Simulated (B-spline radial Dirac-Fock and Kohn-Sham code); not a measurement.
No 3p3/2: cross section and angular parameters

System: the No atom, 1s2 2s2 2p6 3s2 3p6 3d10 4s2 4p6 4d10 4f14 5s2 5p6 5d10 5f14 6s2 6p6 7s2; threshold 5689.0 eV (orbital energy of the model). Model: Dirac-Hartree-Slater photoionisation with a Latter tail; cross sections with all multipoles, angular parameters from the dipole term and its interference with E2. Program: a B-spline atomic structure program.

| hν (eV) | σ (kb) | β | γ | δ |
| --- | --- | --- | --- | --- |
| 6560 | 42.6 | 0.957 | 0.340 | 0.087 |
| 7770 | 31.2 | 1.285 | 0.103 | 0.024 |
| 8010 | 29.5 | 1.323 | 0.063 | 0.021 |
| 8047.8 | ? | ? | ? | ? |
| 8700 | 25.1 | 1.409 | -0.024 | 0.018 |
| 9251.7 | 22.2 | 1.461 | -0.067 | 0.019 |
| 11400 | 14.4 | 1.588 | -0.076 | 0.031 |
| 12000 | 12.9 | 1.611 | -0.049 | 0.035 |

**Question.** Give the values at Cu Kα (8047.8 eV).

**Answer.** σ = 29.2 kb, β = 1.329, γ = 0.057, δ = 0.021.

Values without a named source are computed, but for edge energies of neutral atoms, which are taken from tables.
